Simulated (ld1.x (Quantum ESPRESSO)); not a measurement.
# Pseudopotential generation for Bk: PAW, BLYP, scalar-relativistic.

Input for ld1.x (Quantum ESPRESSO) 7.5:

```
&input
   title='Bk', zed=97., rel=1, dft='BLYP', iswitch=3,
   config='[Rn] 5f8 6d1 7s2 7p0',
   nld=3, rlderiv=4.55, eminld=-6.0, emaxld=5.0, deld=0.02
 /
 &inputp
   pseudotype=3, lpaw=.true., tm=.true., lloc=-1, rcloc=2.25,
   nlcc=.true., new_core_ps=.true.,
   which_augfun='BESSEL', rmatch_augfun=2.00,
   file_pseudopw='Bk.UPF', file_wfcaegen='ae.wfc', file_wfcncgen='nc.wfc', file_beta='beta', file_chi='chi', file_wfcusgen='us.wfc'
 /
6
6S  1  0   2.00   0.00  1.85  2.05  0.0
7S  2  0   2.00   0.00  1.85  2.05  0.0
6P  2  1   6.00   0.00  2.15  2.30  0.0
7P  3  1   0.00   0.00  2.15  2.30  0.0
6D  3  2   1.00   0.00  3.30  4.20  0.0
6D  3  2   0.00   0.65  3.30  4.20  0.0
 &test
   configts(1)='6s2 6p6 6d1 7s2 7p0'
 /
```

Command:

```bash
ld1.x < Bk.in > Bk.out
```

Resulting log (shortened: banner, matrices, multipoles, cross overlaps and the repeated all-electron block are left out):

```
Program LD1 v.7.5
     --------------------------- All-electron run ----------------------------

     Bk
     scalar relativistic calculation

     atomic number is 97.00
     dft =BLYP   lsd =0 sic =0 latt =0  beta=0.20 tr2=1.0E-14
     Exchange-correlation= BLYP
                           (   1   3   1   3   0   0   0)
     mesh =1295 r(mesh) =  99.51307 a.u. xmin = -7.00 dx = 0.01250
     1 Ry =  13.60569312 eV, c = 137.03599908

     n l     nl                  e(Ry)          e(Ha)          e(eV)
     1 0     1S 1( 2.00)     -9730.2937     -4865.1469   -132387.3902
     2 0     2S 1( 2.00)     -1857.3505      -928.6753    -25270.5413
     2 1     2P 1( 6.00)     -1510.1248      -755.0624    -20546.2940
     3 0     3S 1( 2.00)      -477.0387      -238.5193     -6490.4420
     3 1     3P 1( 6.00)      -381.9603      -190.9801     -5196.8342
     4 0     4S 1( 2.00)      -125.4660       -62.7330     -1707.0521
     4 1     4P 1( 6.00)       -94.5146       -47.2573     -1285.9367
     3 2     3D 1(10.00)      -306.7225      -153.3613     -4173.1724
     5 0     5S 1( 2.00)       -28.7270       -14.3635      -390.8504
     5 1     5P 1( 6.00)       -18.9095        -9.4548      -257.2770
     4 2     4D 1(10.00)       -65.8890       -32.9445      -896.4656
     6 0     6S 1( 2.00)        -4.2537        -2.1269       -57.8746
     5 2     5D 1(10.00)        -9.2670        -4.6335      -126.0844
     4 3     4F 1(14.00)       -36.3910       -18.1955      -495.1244
     6 1     6P 1( 6.00)        -1.9346        -0.9673       -26.3212
     5 3     5F 1( 8.00)        -0.5375        -0.2687        -7.3127
     6 2     6D 1( 1.00)        -0.1308        -0.0654        -1.7797
     7 0     7S 1( 2.00)        -0.3304        -0.1652        -4.4959
     7 1     7P 1( 0.00)        -0.0745        -0.0372        -1.0131

     final scf error:  9.7E-15 reached in  33 iterations

     Etot =  -64157.311424 Ry,  -32078.655712 Ha, -872904.690836 eV

     Ekin =   77501.546453 Ry,   38750.773226 Ha, 1054462.257592 eV
     Encl = -164268.980915 Ry,  -82134.490457 Ha,-2234993.343952 eV
     Eh   =   23652.578772 Ry,   11826.289386 Ha,  321809.728338 eV
     Exc  =   -1042.455734 Ry,    -521.227867 Ha,  -14183.332813 eV

     normalization and overlap integrals

     s(1S/1S) =  1.000000  <r> =   0.0126  <r2> =    0.0002  r(max) =   0.0074
     s(2S/2S) =  1.000000  <r> =   0.0527  <r2> =    0.0033  r(max) =   0.0445
     s(2P/2P) =  1.000000  <r> =   0.0500  <r2> =    0.0031  r(max) =   0.0388
     s(3S/3S) =  1.000000  <r> =   0.1363  <r2> =    0.0213  r(max) =   0.1256
     s(3P/3P) =  1.000000  <r> =   0.1419  <r2> =    0.0234  r(max) =   0.1304
     s(4S/4S) =  1.000000  <r> =   0.2935  <r2> =    0.0972  r(max) =   0.2795
     s(4P/4P) =  1.000000  <r> =   0.3188  <r2> =    0.1154  r(max) =   0.3013
     s(3D/3D) =  1.000000  <r> =   0.1295  <r2> =    0.0196  r(max) =   0.1068
     s(5S/5S) =  1.000000  <r> =   0.6003  <r2> =    0.4027  r(max) =   0.5699
     s(5P/5P) =  1.000000  <r> =   0.6791  <r2> =    0.5174  r(max) =   0.6378
     s(4D/4D) =  1.000000  <r> =   0.3298  <r2> =    0.1250  r(max) =   0.3051
     s(6S/6S) =  1.000000  <r> =   1.3154  <r2> =    1.9337  r(max) =   1.2066
     s(5D/5D) =  1.000000  <r> =   0.7874  <r2> =    0.7038  r(max) =   0.7138
     s(4F/4F) =  1.000000  <r> =   0.3214  <r2> =    0.1203  r(max) =   0.2626
     s(6P/6P) =  1.000000  <r> =   1.6553  <r2> =    3.0919  r(max) =   1.4554
     s(5F/5F) =  1.000000  <r> =   1.1878  <r2> =    1.7439  r(max) =   0.8939
     s(6D/6D) =  1.000000  <r> =   3.2251  <r2> =   12.8801  r(max) =   2.2262
     s(7S/7S) =  1.000000  <r> =   3.7711  <r2> =   16.1727  r(max) =   3.1591
     s(7P/7P) =  1.000000  <r> =   6.1311  <r2> =   43.9126  r(max) =   4.8321

     ------------------------ End of All-electron run ------------------------

     --------------------- Generating PAW atomic setup --------------------

      Generating local potential from pseudized AE potential:
      Matching radius rcloc =   2.2500

      Local pseudo, rcloc= 2.226 Estimated cut-off energy=     5.09 Ry

      Computing core charge for nlcc:

       r > 1.18 : true rho core
      Core charge pseudized with two Bessel functions
      Integrated core pseudo-charge :  29.41
      Wfc-us  6S rcutus= 2.065  Estimated cut-off energy=    13.02 Ry
      Wfc-us  7S rcutus= 2.065  Estimated cut-off energy=    25.92 Ry
      Wfc-us  6P rcutus= 2.283  Estimated cut-off energy=    16.08 Ry
      Wfc-us  7P rcutus= 2.283  Estimated cut-off energy=    27.74 Ry
      Wfc-us  6D rcutus= 4.159  Estimated cut-off energy=     6.73 Ry
      Wfc-us  6D rcutus= 4.159  Estimated cut-off energy=    12.61 Ry

     Required augmentation: BESSEL   radius:    2.000000
     Suggested rho cutoff for augmentation:  24.47 Ry

     Estimated PAW energy =-1100.408094 Ryd

     ------------------- End of pseudopotential generation -------------------

     Computing logarithmic derivative in   4.56792
     Computing logarithmic derivative in   4.56792
     Computing the partial wave expansion
     R is outside the sphere for l=    0 j= 0.00
     R is outside the sphere for l=    0 j= 0.00
     R is outside the sphere for l=    1 j= 0.00
     R is outside the sphere for l=    1 j= 0.00
     R is outside the sphere for l=    2 j= 0.00
     R is outside the sphere for l=    2 j= 0.00

     ---------------------- Testing the pseudopotential ----------------------

     Bk
     scalar relativistic calculation

     atomic number is 97.00   valence charge is 11.00
     dft = SLA  LYP  B88  BLYP   lsd =0 sic =0 latt =0  beta=0.20 tr2=1.0E-14
     mesh =1295 r(mesh) =  99.51307 xmin = -7.00 dx = 0.01250

     n l     nl             e AE (Ry)        e PS (Ry)    De AE-PS (Ry)
     1 0     6S   1( 2.00)       -4.25371       -4.25340       -0.00031
     2 1     6P   1( 6.00)       -1.93457       -1.93433       -0.00024
     3 2     6D   1( 1.00)       -0.13081       -0.13073       -0.00008
     2 0     7S   1( 2.00)       -0.33044       -0.33039       -0.00005
     3 1     7P   1( 0.00)       -0.07446       -0.07445       -0.00001

     eps = 3.2E-15  iter = 33

     Etot =  -64157.311424 Ry,  -32078.655712 Ha, -872904.690836 eV
     Etotps = -1100.408098 Ry,    -550.204049 Ha,  -14971.814885 eV

     Ekin =     180.713061 Ry,      90.356531 Ha,    2458.726453 eV
     Encl =    -292.996299 Ry,    -146.498149 Ha,   -3986.417728 eV
     Ehrt =      54.332790 Ry,      27.166395 Ha,     739.235261 eV
     Ecxc =   -1042.457649 Ry,    -521.228825 Ha,  -14183.358871 eV
     (Ecc =     -76.147869 Ry,     -38.073934 Ha,   -1036.044532 eV)

     ---------------------- End of pseudopotential test ----------------------
```

The ghost test of this file was not conclusive. Its overlap operator is not positive definite in a basis up to 400 Ry (lowest eigenvalue s -0.05, d -2.62), so the file is unfit for use: the generalised eigenproblem breaks down once the basis is large enough, and its test numbers describe a broken file.

Generation and configuration tests took about 8.5 s on one core of a shared server CPU.

Transferability test of the new file with ld1.x, input:

```
&input
   title='Bk', zed=97., rel=1, dft='BLYP', iswitch=2,
   config='[Rn] 5f8 6d1 7s2 7p0'
 /
 &test
   file_pseudo='Bk.UPF', nconf=8,
   configts(1)='6s2 6p6 6d1 7s2 7p0',
   configts(2)='6s2 6p6 6d1 7s1 7p0',
   configts(3)='6s2 6p6 6d1 7s0 7p0',
   configts(4)='6s2 6p6 6d0 7s0 7p0',
   configts(5)='6s2 6p6 6d2 7s1 7p0',
   configts(6)='6s2 6p5 6d1 7s2 7p0',
   configts(7)='6s2 6p6 6d1 7s0 7p1',
   configts(8)='6s2 6p6 6d0 7s2 7p1'
 /
```

```bash
ld1.x < Bk.test.in > Bk.test.out
```

Pseudopotential blocks of its output, shortened (energy terms left out; the distinct warnings before each block abridged to one line each):

```
     ---------------------- Testing the pseudopotential ----------------------

     n l     nl             e AE (Ry)        e PS (Ry)    De AE-PS (Ry)
     1 0     6S   1( 2.00)       -4.25371       -4.25340       -0.00031
     2 1     6P   1( 6.00)       -1.93457       -1.93433       -0.00024
     3 2     6D   1( 1.00)       -0.13081       -0.13073       -0.00008
     2 0     7S   1( 2.00)       -0.33044       -0.33039       -0.00005
     3 1     7P   1( 0.00)       -0.07446       -0.07445       -0.00001

     eps = 7.0E-15  iter = 36

     Etot =  -64157.311421 Ry,  -32078.655710 Ha, -872904.690790 eV
     Etotps = -1100.408097 Ry,    -550.204048 Ha,  -14971.814872 eV

     ---------------------- End of pseudopotential test ----------------------

          BEWARE! Errors in PS-KS equations
     Warning: n=1, l=0 expected 0 nodes, found 1
     Warning: n=3, l=2 expected 0 nodes, found 1
     ---------------------- Testing the pseudopotential ----------------------

     n l     nl             e AE (Ry)        e PS (Ry)    De AE-PS (Ry)
     1 0     6S   1( 2.00)       -4.73470       -5.44986        0.71517  !
     2 1     6P   1( 6.00)       -2.41424       -3.10465        0.69042  !
     3 2     6D   1( 1.00)       -0.56749       -0.56749        0.00000
     2 0     7S   1( 1.00)       -0.73876       -1.25972        0.52096  !
     3 1     7P   1( 0.00)       -0.40524       -0.37400       -0.03125  !

     eps = 2.3E-15  iter = 40

     Etot =  -64156.782234 Ry,  -32078.391117 Ha, -872897.490839 eV
     Etotps = -1099.596149 Ry,    -549.798074 Ha,  -14960.767761 eV
     dEtot_ae =       0.529187 Ry
     dEtot_ps =       0.811948 Ry,   Delta E=      -0.282761 Ry

     ---------------------- End of pseudopotential test ----------------------

          BEWARE! Errors in PS-KS equations
     Warning: n=2, l=1 expected 0 nodes, found 1
     ---------------------- Testing the pseudopotential ----------------------

     n l     nl             e AE (Ry)        e PS (Ry)    De AE-PS (Ry)
     1 0     6S   1( 2.00)       -5.29436       -6.10515        0.81079  !
     2 1     6P   1( 6.00)       -2.96932       -3.74559        0.77626  !
     3 2     6D   1( 1.00)       -1.07073       -1.37956        0.30884  !
     2 0     7S   1( 0.00)       -1.19688       -1.55594        0.35906  !
     3 1     7P   1( 0.00)       -0.78912       -0.64468       -0.14443  !

     eps = 6.0E-15  iter = 72

     Etot =  -64155.818413 Ry,  -32077.909207 Ha, -872884.377385 eV
     Etotps = -1098.894651 Ry,    -549.447325 Ha,  -14951.223390 eV
     dEtot_ae =       1.493008 Ry
     dEtot_ps =       1.513446 Ry,   Delta E=      -0.020438 Ry

     ---------------------- End of pseudopotential test ----------------------

          ---------------------- Testing the pseudopotential ----------------------

     n l     nl             e AE (Ry)        e PS (Ry)    De AE-PS (Ry)
     1 0     6S   1( 2.00)       -6.04687       -6.10515        0.05828  !
     2 1     6P   1( 6.00)       -3.70251       -3.74559        0.04308  !
     3 2     6D   1( 0.00)       -1.71274       -1.71274        0.00000
     2 0     7S   1( 0.00)       -1.75701       -1.77358        0.01657  !
     3 1     7P   1( 0.00)       -1.25734       -1.27009        0.01275  !

     eps = 9.0E-15  iter =159

     Etot =  -64154.433431 Ry,  -32077.216715 Ha, -872865.533736 eV
     Etotps = -1097.515086 Ry,    -548.757543 Ha,  -14932.453455 eV
     dEtot_ae =       2.877990 Ry
     dEtot_ps =       2.893011 Ry,   Delta E=      -0.015020 Ry

     ---------------------- End of pseudopotential test ----------------------
```

The test run then stopped with an error in new_paw_hamiltonian: “negative rho”.
